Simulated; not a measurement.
The numbers below are computed, except where a source is named.
Species: Rf XIV. Configuration: [Rn] 5f5. Level of theory: Dirac Kohn-Sham, PBE, spin-unpolarised, spherical densities, point nucleus; open shells are shared between the two j in proportion to 2j + 1 (a radial shooting solver on a logarithmic mesh with Libxc functionals).

Unscreened Slater integrals over Kohn-Sham orbitals (eV). Large and small components are both included. Empty in this configuration: 6d3/2.

integral          value
F0(6p3/2,6p3/2)  20.224
F2(6p3/2,6p3/2)  11.157
F0(6p3/2,5f7/2)  23.356
F2(6p3/2,5f7/2)  9.8164
G2(6p3/2,5f7/2)  4.3121
G4(6p3/2,5f7/2)  3.6134
F0(6p3/2,5f5/2)  23.439
F2(6p3/2,5f5/2)  9.7197
G2(6p3/2,5f5/2)  4.1284
G4(6p3/2,5f5/2)  3.4867
F0(6p3/2,6p1/2)  21.351
G2(6p3/2,6p1/2)  10.610
F0(6p3/2,6d3/2)  18.987
F2(6p3/2,6d3/2)  10.248
G1(6p3/2,6d3/2)  12.635
G3(6p3/2,6d3/2)  8.1212
F0(5f7/2,5f7/2)  31.186
F2(5f7/2,5f7/2)  16.141
F4(5f7/2,5f7/2)  10.864
F6(5f7/2,5f7/2)  8.1156
F0(5f7/2,5f5/2)  31.428
F2(5f7/2,5f5/2)  16.253
F4(5f7/2,5f5/2)  10.937
G2(5f7/2,5f5/2)  16.212
G4(5f7/2,5f5/2)  10.914
G6(5f7/2,5f5/2)  8.1526
F0(5f7/2,6p1/2)  25.587
G4(5f7/2,6p1/2)  5.3958
F0(5f7/2,6d3/2)  21.356
F2(5f7/2,6d3/2)  8.0913
G3(5f7/2,6d3/2)  2.7949
G5(5f7/2,6d3/2)  2.3229
F0(5f5/2,5f5/2)  31.678
F2(5f5/2,5f5/2)  16.377
F4(5f5/2,5f5/2)  11.021
F0(5f5/2,6p1/2)  25.698
G2(5f5/2,6p1/2)  6.6411
F0(5f5/2,6d3/2)  21.423
F2(5f5/2,6d3/2)  7.9986
G1(5f5/2,6d3/2)  2.8018
G3(5f5/2,6d3/2)  2.6993
F0(6p1/2,6p1/2)  22.843
F0(6p1/2,6d3/2)  19.831
G1(6p1/2,6d3/2)  10.358
F0(6d3/2,6d3/2)  18.015
F2(6d3/2,6d3/2)  9.8602

Time and hardware: the calculation behind this took 0.24 s of wall time on one thread (processor not recorded).
